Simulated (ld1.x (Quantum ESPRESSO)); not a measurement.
**Pseudopotential generation for plutonium: PAW, LDA (PZ), scalar-relativistic.**

ld1.x (Quantum ESPRESSO) 7.5 input, shortened:

```
&input
   title='Pu', zed=94., rel=1, dft='PZ', iswitch=3,
   config='[Rn] 5f6 6d0 7s2 7p0'
 /
 &inputp
   pseudotype=3, lpaw=.true., tm=.true., lloc=-1, rcloc=1.55,
   nlcc=.true., new_core_ps=.true., rcore=0.65,
   which_augfun='PSQ', rmatch_augfun_nc=.true.
 /
8
7S  1  0   2.00   0.00  2.65  2.95  0.0
7S  1  0   0.00   0.65  2.65  2.95  0.0
7P  2  1   0.00   0.00  3.55  4.40  0.0
7P  2  1   0.00   1.40  3.55  4.40  0.0
6D  3  2   0.00   0.00  3.80  4.10  0.0
6D  3  2   0.00   0.80  3.80  4.10  0.0
5F  4  3   6.00   0.00  0.95  1.25  0.0
5F  4  3   0.00   0.75  0.95  1.25  0.0
 &test
   configts(1)='5f6 6d0 7s2 7p0'
 /
```

(1) Does this generation succeed?

Results:

(1) No. ld1.x (Quantum ESPRESSO) 7.5 stopped with "new_paw_hamiltonian: negative rho": the spherical valence density built from the smooth waves and the augmentation charge turned negative at some radius.

The run behind this lasted 0.32 s of wall time on one thread (processor not recorded).
